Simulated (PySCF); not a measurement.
Geometry:
```json
{"atom": "C1", "x (Å)": "-3.437", "y (Å)": "-0.303", "z (Å)": "-0.648"}
{"atom": "C2", "x (Å)": "-2.096", "y (Å)": "-1.020", "z (Å)": "-0.774"}
{"atom": "Si3", "x (Å)": "-0.654", "y (Å)": "-0.147", "z (Å)": "0.051"}
{"atom": "C4", "x (Å)": "-0.309", "y (Å)": "1.510", "z (Å)": "-0.759"}
{"atom": "C5", "x (Å)": "-0.938", "y (Å)": "0.069", "z (Å)": "1.890"}
{"atom": "O6", "x (Å)": "0.678", "y (Å)": "-1.146", "z (Å)": "-0.163"}
{"atom": "Si7", "x (Å)": "2.320", "y (Å)": "-1.158", "z (Å)": "-0.047"}
{"atom": "C8", "x (Å)": "3.240", "y (Å)": "0.168", "z (Å)": "0.845"}
{"atom": "C9", "x (Å)": "3.361", "y (Å)": "0.208", "z (Å)": "-0.715"}
{"atom": "H10", "x (Å)": "-4.248", "y (Å)": "-0.854", "z (Å)": "-1.149"}
{"atom": "H11", "x (Å)": "-3.736", "y (Å)": "-0.178", "z (Å)": "0.406"}
{"atom": "H12", "x (Å)": "-3.407", "y (Å)": "0.703", "z (Å)": "-1.097"}
{"atom": "H13", "x (Å)": "-2.156", "y (Å)": "-2.034", "z (Å)": "-0.342"}
{"atom": "H14", "x (Å)": "-1.831", "y (Å)": "-1.166", "z (Å)": "-1.836"}
{"atom": "H15", "x (Å)": "-0.047", "y (Å)": "1.381", "z (Å)": "-1.820"}
{"atom": "H16", "x (Å)": "0.525", "y (Å)": "2.031", "z (Å)": "-0.262"}
{"atom": "H17", "x (Å)": "-1.191", "y (Å)": "2.169", "z (Å)": "-0.704"}
{"atom": "H18", "x (Å)": "-1.122", "y (Å)": "-0.904", "z (Å)": "2.373"}
{"atom": "H19", "x (Å)": "-0.056", "y (Å)": "0.522", "z (Å)": "2.369"}
{"atom": "H20", "x (Å)": "-1.804", "y (Å)": "0.719", "z (Å)": "2.091"}
{"atom": "H21", "x (Å)": "2.821", "y (Å)": "-2.550", "z (Å)": "-0.053"}
{"atom": "H22", "x (Å)": "4.158", "y (Å)": "-0.052", "z (Å)": "1.402"}
{"atom": "H23", "x (Å)": "2.687", "y (Å)": "1.002", "z (Å)": "1.296"}
{"atom": "H24", "x (Å)": "2.889", "y (Å)": "1.068", "z (Å)": "-1.205"}
{"atom": "H25", "x (Å)": "4.353", "y (Å)": "-0.004", "z (Å)": "-1.130"}
```

Geometry: PBE0-D3(BJ)/def2-SVP; GIAO shifts from PySCF, gas phase, non-relativistic, averaged over equivalent atoms.

At CAM-B3LYP/pcSseg-1 (247 basis functions, 54 s wall time on 1 thread of an x86-64 server CPU, shared host):
```csv
atoms,δ (ppm)
C2,11.8
C1,7.8
C4/C5,-0.9
C8/C9,-4.3
Si3,22.0
Si7,-72.8
O6,29.0
H21,4.61
H10/H11/H12,0.84
H23/H24,0.72
H13/H14,0.57
H22/H25,0.20
H15/H16/H17/H18/H19/H20,0.09
```

Referencing at the same level of theory: 13C (σ = 182.45 ppm) and 29Si (σ = 343.41 ppm) and 1H (σ = 31.33 ppm) vs TMS; H2O for 17O (σ = 338.55 ppm).

**Question.** What do these become at PBE0/pcSseg-1?

**Answer.** 
```json
{"atoms": "C2", "δ at PBE0/pcSseg-1": "11.7", "change": "-0.1"}
{"atoms": "C1", "δ at PBE0/pcSseg-1": "8.3", "change": "+0.5"}
{"atoms": "C4/C5", "δ at PBE0/pcSseg-1": "-0.8", "change": "+0.1"}
{"atoms": "C8/C9", "δ at PBE0/pcSseg-1": "-2.8", "change": "+1.5"}
{"atoms": "Si3", "δ at PBE0/pcSseg-1": "23.1", "change": "+1.1"}
{"atoms": "Si7", "δ at PBE0/pcSseg-1": "-69.1", "change": "+3.7"}
{"atoms": "O6", "δ at PBE0/pcSseg-1": "26.1", "change": "-2.9"}
{"atoms": "H21", "δ at PBE0/pcSseg-1": "4.69", "change": "+0.08"}
{"atoms": "H10/H11/H12", "δ at PBE0/pcSseg-1": "0.83", "change": "-0.01"}
{"atoms": "H23/H24", "δ at PBE0/pcSseg-1": "0.80", "change": "+0.08"}
{"atoms": "H13/H14", "δ at PBE0/pcSseg-1": "0.60", "change": "+0.03"}
{"atoms": "H22/H25", "δ at PBE0/pcSseg-1": "0.26", "change": "+0.06"}
{"atoms": "H15/H16/H17/H18/H19/H20", "δ at PBE0/pcSseg-1": "0.09", "change": "+0.00"}
```

Referencing at the same level of theory: 13C (σref 184.41) and 29Si (σref 351.99) and 1H (σref 31.27) vs TMS; 17O (σref 334.56) against H2O.

The largest change is at Si7 (silicon bonded to 2 C, O, H, in a 3-membered ring). Cost: 247 basis functions, 39 s wall time on 1 thread of an x86-64 server CPU, shared host. The order of the carbon signals is the same at both levels.

Experimental scales use liquid or dissolved standards, which lie at an offset from isolated H2O (liquid H2O: subtract about 36 ppm).
